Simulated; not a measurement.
Energy difference R1 + 2 R2 + R3 + 3 R4 → 6 P1 + P2, each structure at its B3LYP-D3(BJ)/def2-SVP stationary point, reached from a drawn start (curvature not checked).
R1, CH4 (SMILES C) (charge 0, multiplicity 1, Z-matrix in Å and degrees):
```
C
H 1 1.0993
H 1 1.0993 2 109.47
H 1 1.0993 2 109.47 3 -120.00
H 1 1.0993 2 109.47 3 120.00
```
P1: H2 (SMILES [H][H]), charge 0, multiplicity 1.
R2, H2O (SMILES O) (charge 0, multiplicity 1):
```xyz
3

O      0.0000     0.0000     0.4007
H      0.0000     0.7570    -0.2004
H      0.0000    -0.7570    -0.2004
```
R3: HCl (SMILES Cl), charge 0, multiplicity 1.
R4: SiH4 (SMILES [SiH4]), charge 0, multiplicity 1.
P2: CH9ClO2Si3 (SMILES C[Si](Cl)(O[SiH3])O[SiH3]), charge 0, multiplicity 1.

P less R. No zero-point or thermal terms. One arrangement of each flexible species, with no search for the lowest.

Frozen-core correlation throughout.

Programs: an electronic-structure code (Gaussian orbitals). No computed number here is a measurement.

Total energies in hartree:

| structure | PBE/def2-TZVPP | PBE0/def2-TZVPP | CCSD(T)/cc-pV(D+d)Z |
|---|---|---|---|
| R1 | -40.464360 | -40.475151 | -40.387577 |
| P1 | -1.166089 | -1.168332 | -1.163674 |
| R2 | -76.380213 | -76.380639 | -76.241267 |
| R3 | -460.627433 | -460.665390 | -460.261406 |
| R4 | -291.721820 | -291.756561 | -291.399762 |
| P2 | -1522.151411 | -1522.291539 | -1520.465161 |

Problem. Work out the reaction energy at each level in kcal/mol (1 hartree = 627.50947 kcal/mol), and say how far PBE/def2-TZVPP lies from CCSD(T)/cc-pV(D+d)Z.

Solution. 
- PBE/def2-TZVPP: 6 × (-1.166089) + (-1522.151411) − (-40.464360) − (-460.627433) − 2 × (-76.380213) − 3 × (-291.721820) = -0.130266 hartree = -81.74 kcal/mol
- PBE0/def2-TZVPP: 6 × (-1.168332) + (-1522.291539) − (-40.475151) − (-460.665390) − 2 × (-76.380639) − 3 × (-291.756561) = -0.130029 hartree = -81.59 kcal/mol
- CCSD(T)/cc-pV(D+d)Z: 6 × (-1.163674) + (-1520.465161) − (-40.387577) − (-460.261406) − 2 × (-76.241267) − 3 × (-291.399762) = -0.116402 hartree = -73.04 kcal/mol
PBE/def2-TZVPP less CCSD(T)/cc-pV(D+d)Z: -8.70 kcal/mol. CCSD(T)/cc-pV(D+d)Z is only the level counted from, and no exact or measured value. Its double-zeta basis is small for correlated energies and differs from the triple-zeta one used with PBE, so the difference mixes the effects of method and basis and isn't the functional's error.

The program is a quantum-chemistry and plane-wave code.
